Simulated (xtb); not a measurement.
C₃H₉GeO₃, charge +1, singlet, at a GFN2-xTB geometry (a state made from the parent by changing its charge); xtb with GFN0-xTB with ALPB(acetonitrile).

Here is a job for xtb.
```
$ xtb mol.xyz --gfn 0 --chrg 1 --alpb acetonitrile --json

# file mol.xyz
16

C     -0.74388521     2.76160370    -0.20125238
O      0.18274321     1.68290971     0.02205866
Ge     0.00490598    -0.00113897    -0.02863769
O      1.33734252    -0.99923524     0.28603754
C      2.73782390    -0.71705205     0.46241149
O     -1.53890434    -0.68031289    -0.18747387
C     -1.99486764    -2.04348597    -0.26459249
H     -0.82514735     2.97071131    -1.26747965
H     -1.72801615     2.55501367     0.21912194
H     -0.29912505     3.61493199     0.31346110
H      2.90681703     0.18938977     1.04354105
H      3.12300314    -1.57872069     1.01017635
H      3.23004283    -0.64146503    -0.50668615
H     -3.04095694    -2.00004349     0.04310337
H     -1.92272908    -2.40415330    -1.29019322
H     -1.44475711    -2.70250376     0.40698270
```

The log (banner, timings and long lists left out):

```
   ID    Z sym.   atoms
    1    6 C      1, 5, 7
    2    8 O      2, 4, 6
    3   32 Ge     3
    4    1 H      8-16

           -------------------------------------------------
          |                Calculation Setup                |
           -------------------------------------------------

           -------------------------------------------------
          |                 G F N 0 - x T B                 |
           -------------------------------------------------

      * Solvation model:               ALPB
        Solvent                        acetonitrile
        Parameter file                 internal GFN-FF/ALPB
        Dielectric constant                3.7500E+01
        Reference state                gsolv [1 M gas/solution]
        Free energy shift                  5.3031E-03 Eh       3.3278E+00 kcal/mol
        Temperature                        2.9815E+02 K
        Density                            7.8600E-01 kg/L
        Solvent mass                       4.1050E+01 g/mol
        Interaction kernel             P16
        Born radius scaling (c1)           1.9356E+00
        Born radii integrator          GBOBC
        Born offset                        0.0000E+00 a0       0.0000E+00 AA
        H-bond correction              true
        Ion screening                  false
        Surface tension                    1.0000E-05 Eh       1.5569E+01 dyn/cm
        Grid points                               230 per atom

          ...................................................
          :                      SETUP                      :
          :.................................................:
          :  # basis functions                  52          :
          :  # atomic orbitals                  51          :
          :  # shells                           33          :
          :  # electrons                        42          :
          :  electronic temp.          300.0000000     K    :
          :  accuracy                    1.0000000          :
          :  -> integral cutoff          0.2500000E+02      :
          :  -> integral neglect         0.1000000E-07      :
          ...................................................

         :::::::::::::::::::::::::::::::::::::::::::::::::::::
         ::                     SUMMARY                     ::
         :::::::::::::::::::::::::::::::::::::::::::::::::::::
         :: total energy             -21.468255048502 Eh    ::
         :: total w/o Gsasa/hb       -21.458771397834 Eh    ::
         :: gradient norm              0.038329508054 Eh/a0 ::
         :: HOMO-LUMO gap              4.006839677903 eV    ::
         ::.................................................::
         :: H0 energy                -22.727119843607 Eh    ::
         :: repulsion energy           0.211231082425 Eh    ::
         :: electrostat energy         1.090184682849 Eh    ::
         :: -> Gsolv                   0.000000000000 Eh    ::
         ::    -> Gsasa               -0.014786798743 Eh    ::
         ::    -> Gshift               0.005303148074 Eh    ::
         :: dispersion energy         -0.003888380999 Eh    ::
         :: short-range corr.         -0.038662589169 Eh    ::
         :: add. restraining           0.000000000000 Eh    ::
         :: total charge               1.000000000000 e     ::
         :::::::::::::::::::::::::::::::::::::::::::::::::::::

           -------------------------------------------------
          |                Property Printout                |
           -------------------------------------------------

    * Orbital Energies and Occupations

         #    Occupation            Energy/Eh            Energy/eV
      -------------------------------------------------------------
         1        2.0000           -0.7045494             -19.1718
       ...           ...                  ...                  ...
         9        2.0000           -0.5429066             -14.7732
        10        2.0000           -0.5414245             -14.7329
        11        2.0000           -0.5407303             -14.7140
        12        2.0000           -0.5407188             -14.7137
        13        2.0000           -0.5307842             -14.4434
        14        2.0000           -0.5160924             -14.0436
        15        2.0000           -0.5160774             -14.0432
        16        2.0000           -0.4570984             -12.4383
        17        2.0000           -0.4468557             -12.1596
        18        2.0000           -0.4326348             -11.7726
        19        2.0000           -0.4326073             -11.7718
        20        2.0000           -0.4212837             -11.4637
        21        2.0000           -0.4212557             -11.4629 (HOMO)
        22                         -0.2740070              -7.4561 (LUMO)
        23                         -0.2267267              -6.1695
        24                         -0.1621632              -4.4127
        25                         -0.1621362              -4.4120
        26                         -0.1451241              -3.9490
        27                         -0.1125220              -3.0619
        28                         -0.1124284              -3.0593
        29                         -0.1003339              -2.7302
        30                         -0.1001807              -2.7261
        31                         -0.0914830              -2.4894
        32                         -0.0908092              -2.4710
       ...                                ...                  ...
        51                          0.7498087              20.4033
      -------------------------------------------------------------
                  HL-Gap            0.1472486 Eh            4.0068 eV
             Fermi-level            0.0000000 Eh            0.0000 eV

     #   Z          covCN         q      C6AA      α(0)
     1   6 C        3.653    -0.188    27.376     7.596
     2   8 O        1.630    -0.411    20.907     6.184
     3  32 Ge       2.448     0.825   221.260    29.174
     4   8 O        1.630    -0.411    20.907     6.184
     5   6 C        3.653    -0.188    27.376     7.596
     6   8 O        1.630    -0.411    20.909     6.184
     7   6 C        3.653    -0.188    27.375     7.596
     8   1 H        0.925     0.216     1.019     1.579
     9   1 H        0.925     0.207     1.064     1.613
    10   1 H        0.924     0.234     0.943     1.519
    11   1 H        0.925     0.207     1.064     1.613
    12   1 H        0.924     0.234     0.943     1.519
    13   1 H        0.925     0.216     1.020     1.579
    14   1 H        0.924     0.234     0.943     1.519
    15   1 H        0.925     0.217     1.018     1.578
    16   1 H        0.925     0.207     1.065     1.614

 Mol. C6AA /au·bohr⁶  :       2787.769359
 Mol. C8AA /au·bohr⁸  :     100212.545432
 Mol. α(0) /au        :         84.645826

Wiberg/Mayer (AO) data.
largest (>0.10) Wiberg bond orders for each atom

 ---------------------------------------------------------------------------
     #   Z sym  total        # sym  WBO       # sym  WBO       # sym  WBO
 ---------------------------------------------------------------------------
     1   6 C    3.935 --    10 H    0.980     8 H    0.978     9 H    0.975
                             2 O    0.955
     2   8 O    2.417 --     3 Ge   1.204     1 C    0.955
     3  32 Ge   3.776 --     6 O    1.204     2 O    1.204     4 O    1.203
     4   8 O    2.417 --     3 Ge   1.203     5 C    0.955
     5   6 C    3.935 --    12 H    0.980    13 H    0.978    11 H    0.975
                             4 O    0.955
     6   8 O    2.417 --     3 Ge   1.204     7 C    0.955
     7   6 C    3.935 --    14 H    0.980    15 H    0.978    16 H    0.975
                             6 O    0.955
     8   1 H    0.995 --     1 C    0.978
     9   1 H    0.989 --     1 C    0.975
    10   1 H    1.003 --     1 C    0.980
    11   1 H    0.989 --     5 C    0.975
    12   1 H    1.003 --     5 C    0.980
    13   1 H    0.995 --     5 C    0.978
    14   1 H    1.003 --     7 C    0.980
    15   1 H    0.995 --     7 C    0.978
    16   1 H    0.989 --     7 C    0.975
 ---------------------------------------------------------------------------

Topologies differ in total number of bonds
Writing topology from bond orders to xtbtopo.mol

 dipole moment from electron density (au)
     X       Y       Z
   0.0229  -0.0050  -0.1441  total (Debye):    0.371

           -------------------------------------------------
          | TOTAL ENERGY              -21.468255048502 Eh   |
          | GRADIENT NORM               0.038329508054 Eh/α |
          | HOMO-LUMO GAP               4.006839677903 eV   |
           -------------------------------------------------

normal termination of xtb
```
